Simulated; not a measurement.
Species: Fr3+. Configuration: [Xe] 4f14 5d9 6s2 6p4 5f1 (not the ground configuration).

Method: scalar-relativistic Kohn-Sham, BLYP, spin-polarised, spherical densities, finite nucleus; open shells are filled with parallel spins first (spin-orbit coupling, left out, can overturn this in heavy ions); Fermi nuclear charge, rms radius 5.6951 fm; computed with a radial shooting solver on a logarithmic mesh with Libxc functionals.

Energy parts (hartree):
total: -24244.9353
kinetic: 27890.0790
electron-nucleus: -60775.0358
Hartree: 9067.6958
exchange-correlation: -427.6743

Orbitals (lengths in bohr, moments of r in powers of bohr; <r^-3> diverges for s and p1/2):
orbital  occ.  eigenvalue (hartree)   <1/r>      <r^2>  <r^-3>
1s up       1             -3724.670   111.3  0.0003057       -
1s down     1             -3724.668   111.3  0.0003056       -
2s up       1             -682.5444   26.21   0.004600       -
2s down     1             -682.5375   26.21   0.004600       -
2p up       3             -577.4756   22.50   0.004005   37600
2p down     3             -577.4689   22.51   0.004005   37600
3s up       1             -169.3308   9.697    0.02949       -
3s down     1             -169.3252   9.697    0.02949       -
3p up       3             -139.7035   8.640    0.03102    8923
3p down     3             -139.6975   8.640    0.03102    8923
3d up       5             -111.6977   8.066    0.02574    1039
3d down     5             -111.6904   8.066    0.02574    1039
4s up       1             -41.92298   4.208     0.1383       -
4s down     1             -41.91363   4.208     0.1384       -
4p up       3             -32.21961   3.748     0.1597    2272
4p down     3             -32.21072   3.748     0.1597    2272
4d up       5             -21.68591   3.381     0.1764   237.9
4d down     5             -21.67585   3.381     0.1763   237.9
4f up       7             -10.24942   3.020     0.1861   51.15
4f down     7             -10.23763   3.021     0.1858   51.18
5s up       1              -9.39386   1.846     0.6254       -
5s down     1              -9.35291   1.849     0.6241       -
5p up       3              -6.51061   1.597     0.7988   491.2
5p down     3              -6.46334   1.599     0.7966   493.1
5d up       5              -3.32002   1.290      1.183   39.55
5d down     4              -3.26441   1.294      1.176   39.83
6s up       1              -2.11417  0.7754      3.147       -
6s down     1              -2.03786  0.7765      3.155       -
6p up       3              -1.43453  0.6322      4.590   79.47
6p down     1              -1.36085  0.6262      4.703   77.95
6d up       0              -0.75391  0.4424      9.166   4.567
7s up       0              -0.73160  0.3546      14.42       -
7s down     0              -0.71101  0.3448      15.04       -
6d down     0              -0.70834  0.4224      9.939   4.004
5f up       1              -0.69705  0.6790      4.567   2.475
5f down     0              -0.63182  0.6633      5.001   2.388
7p up       0              -0.54892  0.2936      21.06   18.72

The highest occupied level is 5f up at -18.968 eV. The configuration is held as typed, so some empty levels lie below it. Summed over all electrons, <r^2> = 52.14 bohr^2, which gives a Langevin (diamagnetic) susceptibility term of -41.3 x 10^-6 cm^3/mol.

Timing: the run behind this took 0.34 s (wall time) on one thread of Intel Xeon Platinum 8375C. The host was shared with other jobs.
